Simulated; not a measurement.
H, 1 electrons, occupied as 2s1 (not the ground configuration). All-electron calculation, non-relativistic Kohn-Sham, SOGGA, spin-polarised, spherical densities, point nucleus; open shells are filled with parallel spins first. Program: a radial shooting solver on a logarithmic mesh with Libxc functionals.

Unscreened Slater integrals over Kohn-Sham orbitals (cm^-1). They are taken over the spin-up orbitals. Empty in this configuration: 1s.

| integral | value |
|---|---|
| F0(2s,2s) | 34603 |
| F0(2s,1s) | 47769 |
| G0(2s,1s) | 4758.0 |
| F0(1s,1s) | 152750 |

The run behind this took 0.06 s on one thread (processor not recorded).
